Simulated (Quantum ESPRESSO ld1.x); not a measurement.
Results of a calculation; reference values are marked as such.
Species: Md2+. Configuration: [Rn] 5f12 7s1 (not the ground configuration).

Level of theory: Dirac Kohn-Sham, LDA (Slater exchange, Perdew-Zunger correlation), spin-unpolarised, spherical densities, point nucleus; open shells fill j = l - 1/2 first (ld1.x of Quantum ESPRESSO 7.5).

Energy parts (eV):
part                    energy
total                  -975247
kinetic                1274649
electron-nucleus      -2591482
Hartree                 356672
exchange-correlation    -15086

Orbitals (lengths in bohr, moments of r in powers of bohr; r(max) is where P^2 peaks; r(90%) holds 90 % of the orbital's charge):
| orbital | occ. | eigenvalue (eV) | <1/r> | r(90%) | r(max) | <r^2> |
|---|---|---|---|---|---|---|
| 1s1/2 | 2 | -146158.230 | 148.0 | 0.0221 | 0.006745 | 0.0001979 |
| 2s1/2 | 2 | -28332.873 | 38.24 | 0.0775 | 0.04174 | 0.002870 |
| 2p1/2 | 2 | -27387.976 | 38.04 | 0.0666 | 0.02890 | 0.001934 |
| 2p3/2 | 4 | -21224.359 | 25.41 | 0.0819 | 0.03910 | 0.003090 |
| 3s1/2 | 2 | -7370.267 | 13.70 | 0.189 | 0.1187 | 0.01869 |
| 3p1/2 | 2 | -6943.541 | 13.56 | 0.181 | 0.1092 | 0.01663 |
| 3p3/2 | 4 | -5488.729 | 10.20 | 0.209 | 0.1292 | 0.02266 |
| 3d3/2 | 4 | -4843.843 | 10.11 | 0.186 | 0.09854 | 0.01679 |
| 3d5/2 | 6 | -4566.992 | 9.507 | 0.194 | 0.1037 | 0.01836 |
| 4s1/2 | 2 | -1988.671 | 5.867 | 0.393 | 0.2630 | 0.08513 |
| 4p1/2 | 2 | -1792.003 | 5.743 | 0.394 | 0.2582 | 0.08396 |
| 4p3/2 | 4 | -1395.012 | 4.589 | 0.448 | 0.2961 | 0.1096 |
| 4d3/2 | 4 | -1092.164 | 4.420 | 0.449 | 0.2825 | 0.1064 |
| 4d5/2 | 6 | -1022.262 | 4.207 | 0.465 | 0.2929 | 0.1141 |
| 4f5/2 | 6 | -622.762 | 3.973 | 0.456 | 0.2435 | 0.1025 |
| 4f7/2 | 8 | -603.222 | 3.893 | 0.463 | 0.2480 | 0.1061 |
| 5s1/2 | 2 | -475.209 | 2.672 | 0.783 | 0.5334 | 0.3453 |
| 5p1/2 | 2 | -393.725 | 2.554 | 0.813 | 0.5439 | 0.3675 |
| 5p3/2 | 4 | -289.277 | 2.109 | 0.930 | 0.6190 | 0.4808 |
| 5d3/2 | 4 | -172.038 | 1.890 | 1.03 | 0.6535 | 0.5775 |
| 5d5/2 | 6 | -156.666 | 1.803 | 1.08 | 0.6768 | 0.6237 |
| 6s1/2 | 2 | -82.654 | 1.113 | 1.73 | 1.114 | 1.657 |
| 6p1/2 | 2 | -58.056 | 0.9907 | 1.94 | 1.203 | 2.048 |
| 6p3/2 | 4 | -41.447 | 0.7993 | 2.34 | 1.419 | 2.938 |
| 5f5/2 | 6 | -27.805 | 1.298 | 1.63 | 0.7937 | 1.279 |
| 5f7/2 | 6 | -25.542 | 1.258 | 1.69 | 0.8106 | 1.372 |
| 7s1/2 | 1 | -18.167 | 0.4153 | 4.33 | 2.732 | 10.29 |

The highest occupied level is 7s1/2 at -18.167 eV. The density falls to 0.001 e/bohr^3 at r = 4.08 bohr. Summed over all electrons, <r^2> = 58.46 bohr^2, which gives a Langevin (diamagnetic) susceptibility term of -46.3 x 10^-6 cm^3/mol.

The run behind this took 0.95 s of wall time on one thread of Intel Xeon at 2.6 GHz. The host was shared with other jobs, which can slow a run.
